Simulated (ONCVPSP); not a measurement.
curium (Cm): ONCV pseudisation with PBE, scalar-relativistic reference atom.

- Element: curium
- Generator: ONCVPSP 4.0.1
- Type: optimised norm-conserving Vanderbilt (ONCV)
- Functional: PBE
- Relativity: scalar-relativistic
- Frozen core: [Rn] 5f7
- Valence charge: 3
- Reference configuration: 6d1 7s2
- Partial waves: 7s: rc 2.35 bohr, ncon 3, nbas 6, qcut 2.5 1/bohr, local; p scattering state at 0.33 Ha: rc 2.35 bohr, ncon 4, nbas 7, qcut 4.1 1/bohr, 2 projectors, debl 0.9 Ha; 6d: rc 2.95 bohr, ncon 4, nbas 7, qcut 3.6 1/bohr, 2 projectors, debl 3.8 Ha
- Local potential: the s channel
- Core correction: Teter function, fcfact 2.75, rcfact 1.45

All-electron outer shells of the reference configuration (PBE, scalar-relativistic, ld1.x):

```csv
shell,level (eV),outermost node (bohr),outermost maximum (bohr)
5f,-6.80,0.40,0.91
7s,-4.53,1.60,3.23
6d,-2.01,0.98,2.25
```

Task: Does this generation succeed?

Result: No. ONCVPSP 4.0.1 stopped with "ERROR pspot: first pseudo wave function has node, program will stop": the optimised pseudo-wave of the first projector has a node, so the radial equation cannot be inverted for a potential. It happened in the s channel.

Time and hardware: the ONCVPSP run behind this lasted 0.39 s of wall time on one thread (processor not recorded).
